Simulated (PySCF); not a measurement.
CH6ClFSi2. Atoms are numbered in the order given.

```xyz
11

F      1.7601    -0.6744     0.7575
Si     0.9293    -0.1550    -0.5330
Cl     0.5066     1.8375    -0.2287
C     -0.6408    -1.1218    -0.6618
Si    -1.9366    -0.7728     0.6724
H      1.8241    -0.2649    -1.7102
H     -1.0946    -0.9317    -1.6498
H     -0.3728    -2.1927    -0.6308
H     -2.9926    -1.8287     0.6229
H     -2.5703     0.5563     0.4372
H     -1.3001    -0.7866     2.0223
```
Charge 0, spin multiplicity 1.

Geometry: PBE0-D3(BJ)/def2-SVP. The structure was generated by enumeration; whether it is a known compound was not checked. Other conformers were not sampled.

All values below come from PBE/def2-TZVP (PySCF).

ESP charges are fitted to the potential on shells at 1.4 to 2.0 van der Waals radii. Atomic charges (e):

| atom | Mulliken | meta-Löwdin | ESP fit | Löwdin | IAO |
|---|---|---|---|---|---|
| F1 | -0.28 | -0.48 | -0.19 | ___ | -0.51 |
| Si2 | 0.55 | 1.05 | 0.34 | -0.19 | 1.20 |
| Cl3 | -0.21 | -0.28 | -0.12 | 0.26 | -0.30 |
| C4 | -0.39 | -0.71 | -0.42 | ___ | -0.88 |
| Si5 | 0.12 | 0.44 | 0.23 | 0.22 | 0.57 |
| H6 | -0.03 | -0.10 | -0.03 | ___ | -0.13 |
| H7 | 0.14 | 0.15 | 0.16 | ___ | 0.18 |
| H8 | 0.14 | 0.15 | 0.18 | ___ | 0.18 |
| H9 | -0.02 | -0.08 | -0.07 | -0.03 | -0.10 |
| H10 | -0.01 | -0.07 | -0.05 | -0.03 | -0.10 |
| H11 | -0.01 | -0.07 | -0.04 | -0.02 | -0.10 |

Task: Some entries are withheld; supply them. (Estimate from the structure and the level; the computed values follow.)

Result: 
- F1, Löwdin: 0.02
- C4, Löwdin: -0.52
- H6, Löwdin: -0.03
- H7, Löwdin: 0.16
- H8, Löwdin: 0.16

Computed Mayer and Wiberg (Löwdin basis) orders of the bonds:
```tsv
bond	Mayer	Wiberg
F1–Si2	1.15	1.73
Si2–Cl3	1.18	1.84
Si2–C4	1.02	1.22
C4–Si5	0.97	1.20
Si2–H6	0.92	0.91
C4–H7	0.90	0.82
C4–H8	0.90	0.82
Si5–H9	0.94	0.95
Si5–H10	0.95	0.95
Si5–H11	0.95	0.95
```
